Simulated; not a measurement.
Reactions of C2H5FSZn, SMILES `[CH3][Zn][CH](F)S`.

Program: an electronic-structure code. Geometries: PBE0-D4/def2-TZVP. ΔE: electronic, gas phase. CCSD(T)/CBS is the MP2 limit (def2-TZVPP, def2-QZVPP) plus CCSD(T) − MP2 in def2-TZVPP, frozen cores. This one scheme is used for every species. DFT in def2-TZVPP. For Se outer-core shells are correlated without core-valence functions, which leaves a few kJ/mol of doubt a bond. Scalar relativity is left out up to krypton. One conformer a species, not always the lowest. Close contacts that the SMILES don't draw, and that count in the energies: Cl···Zn 2.90 Å in `[CH3][Zn][S][Si](Cl)(Cl)Cl`.

```
                                                                      reaction  CCSD(T)/CBS(def2) (kJ/mol)
                      `[CH3][Zn][CH](F)S` + H₂Se → `FC(S)[SeH]` + `[CH3][ZnH]`                          33
                          `[CH3][Zn][CH](F)S` + PH₃ → `[CH3][Zn][PH2]` + `FCS`                         -77
  `[CH3][Zn][CH](F)S` + `[SiH3]N[SiH3]` → `[CH3][Zn][N]([SiH3])[SiH3]` + `FCS`                         -78
       `[CH3][Zn][CH](F)S` + `FC(F)(F)[SeH]` → `[CH3][Zn][Se]C(F)(F)F` + `FCS`                           ?
                 `[CH3][Zn][CH](F)S` + `C=CNC` → `C=C[NH][Zn][CH3]` + `CC(F)S`                        -105
`[CH3][Zn][CH](F)S` + `S[Si](Cl)(Cl)Cl` → `[CH3][Zn][S][Si](Cl)(Cl)Cl` + `FCS`                        -157
      `[CH3][Zn][CH](F)S` + `F[Si](F)(F)S` → `[CH3][Zn][S][Si](F)(F)F` + `FCS`                           ?
```

**Question.** Fill in the missing values. (Estimate.)

**Answer.** The program gave: `[CH3][Zn][CH](F)S` + `FC(F)(F)[SeH]` → `[CH3][Zn][Se]C(F)(F)F` + `FCS`: -149.5 kJ/mol; `[CH3][Zn][CH](F)S` + `F[Si](F)(F)S` → `[CH3][Zn][S][Si](F)(F)F` + `FCS`: -152.4 kJ/mol.

Largest T1 diagnostic: 0.014, for `C=C[NH][Zn][CH3]`.

Wall-clock times of runs on species here (3 to 14 atoms): PBE0-D4/def2-TZVPP single point (18 runs), 0.56 to 14 s each on 2 to 4 threads, plus one NVIDIA H100 GPU for 3 of the runs; PBE0-D4/def2-TZVP vibrational analysis (18 runs), 4.5 s to 4.3 min each on 2 to 4 threads, plus one NVIDIA H100 GPU for 4 of the runs. They ran on various AMD EPYC, Arm Neoverse and Intel Xeon processors (where recorded). Some hosts and some GPUs were shared, and the program was a development build.
